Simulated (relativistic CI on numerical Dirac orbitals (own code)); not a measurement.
# Radial parameters of Cn XL

Calculated at this level of theory: Dirac-Coulomb-Breit CI, separate exchange-only KLI orbitals for each configuration, QED by a radiative potential, unscaled Slater integrals (own radial code, finite nucleus).

Slater integrals F^k, G^k are unscaled and averaged over j, outside the closed core [Kr] 4d10 4f14; ζ comes from projecting the Hamiltonian with its Breit term on Σ l·s of the shell.

- 5s²5p⁶5d⁵: F^2(5d,5d) = 197160, F^4(5d,5d) = 136740, ζ(5d) = 127370 cm⁻¹; <r>(5d) = 0.5235, <r^2>(5d) = 0.3086 (bohr units).
- 5s²5p⁶5d⁴5f: F^2(5d,5d) = 197160, F^4(5d,5d) = 136740, ζ(5d) = 127580, F^2(5d,5f) = 190010, F^4(5d,5f) = 130460, G^1(5d,5f) = 233220, G^3(5d,5f) = 151220, G^5(5d,5f) = 111260, ζ(5f) = 23873 cm⁻¹; <r>(5d) = 0.5234, <r^2>(5d) = 0.3085, <r>(5f) = 0.5468, <r^2>(5f) = 0.3392 (bohr units).
- 5s²5p⁵5d⁶: ζ(5p) = 1.3302e+06, F^2(5d,5d) = 197240, F^4(5d,5d) = 136790, F^2(5p,5d) = 202570, G^1(5p,5d) = 246940, G^3(5p,5d) = 158360, ζ(5d) = 127840 cm⁻¹; <r>(5p) = 0.4814, <r^2>(5p) = 0.2605, <r>(5d) = 0.5232, <r^2>(5d) = 0.3083 (bohr units).

Q: Give the Racah parameters of the d shell in 5s²5p⁶5d⁵.

A: B = F²/49 − 5F⁴/441 = 2473 cm⁻¹ and C = 35F⁴/441 = 10853 cm⁻¹.

Averages of the first 10 configurations, taken without configuration mixing, which lowers the lowest level and can move excited configurations by several eV; other configurations of the list can lie among them:

```csv
Configuration,Parity,States,Average energy above the lowest level (eV)
5s²5p⁶5d⁵,even,252,80.9
5s²5p⁶5d⁴5f,odd,2940,314.1
5s²5p⁵5d⁶,odd,1260,362.6
5s²5p⁶5d³5f6s,odd,3360,604.3
5s²5p⁶5d⁴6p,odd,1260,496.2
5s²5p⁶5d³6s6p,odd,1440,786.8
5s²5p⁶5d³6s²,even,120,663.1
5s²5p⁶5d²5f6s²,odd,630,898.8
5s²5p⁶5d²6s²6p,odd,270,1081.7
5p⁶5d⁷,even,120,1218.4
```

The run behind this took 1.3 s of wall time on one thread of Arm Neoverse V2. The host was shared, so the time is rough.
